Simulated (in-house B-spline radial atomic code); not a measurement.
# BLYP excitations of Ra8+

Method: BLYP. Computed with a B-spline radial code for spherical atoms: linear response of the closed shell [Xe] 4f14 5d10 6s2 with the functional's adiabatic kernel; scalar-relativistic (spin-free one-electron X2C), finite nucleus, no spin-orbit coupling, no double excitations, S, P, D and F terms only; shells from n = 4 respond. Only terms of natural parity with L up to 3 were computed.

Spin-orbit coupling is strong here, so these LS terms don't match observed levels.

Command:
```bash
python run_td.py task.json out
```
Settings (radii: box in bohr, nucleus in fm):
```
Z                        88
electrons                80
configuration            [Xe] 4f14 5d10 6s2
hamiltonian              x2c
method                   b88,lyp
box_radius               11.59
rms_radius               5.7211
intervals                68
```

Run time, properties included: 4.6 s on 1 thread of Arm Neoverse N1 (shared host).

The lowest states, in the order of their Tamm-Dancoff energies; the method's threshold (minus the highest occupied level) is 120.86 eV. Labels give the largest channel, * marks a mixed state, and oscillator strengths are full-response dipole values. Semilocal kernels can invert the small singlet-triplet splittings of Rydberg terms. Energies in eV:

| state | full response | Tamm-Dancoff | oscillator strength |
| --- | --- | --- | --- |
| 6s → 6p 3P | 21.650 | 21.709 | - |
| 6s → 6p 1P | 25.986 | 26.594 | 1.75 |
| 6s → 5f 3F | 38.47 | 38.52 | - |
| 6s → 5f 1F | 40.13 | 40.14 | - |
| 6s → 6d 3D | ? | ? | - |
| 6s → 6d 1D | 50.36 | 50.39 | - |
| 6s → 7s 3S | 57.32 | 57.32 | - |
| 6s → 7s 1S | 58.59 | 58.64 | - |
| 5d → 6p 3P | 63.89 | 63.92 | - |
| 5d → 6p 3F | 64.12 | 64.14 | - |
| 5d → 6p 1F | 64.79 | 64.80 | - |
| 5d → 6p 1P | 66.09 | 66.20 | 1.31 |
| 6s → 7p 3P | ? | ? | - |
| 6s → 7p 1P | 67.38 | 67.41 | 0.0155 |
| 6s → 6f 3F | 74.36 | 74.36 | - |
| 6s → 6f 1F | 74.71 | 74.71 | - |

**Question.** Where does 6s → 6d 3D lie?

**Answer.** At 48.74 eV in full response, 48.76 eV in Tamm-Dancoff.

**Question.** Where does 6s → 7p 3P lie?

**Answer.** At 66.83 eV in full response, 66.83 eV in Tamm-Dancoff.

**Question.** How large is the singlet-triplet splitting of 6s → 6p (P terms) in Tamm-Dancoff?

**Answer.** 4.88 eV, from the unrounded values.

**Question.** What polarisabilities and dispersion coefficient does the method give?

**Answer.** Dipole 3.171 bohr³, quadrupole 4.251 bohr⁵, C6 12.41 hartree·bohr⁶ for two such species.
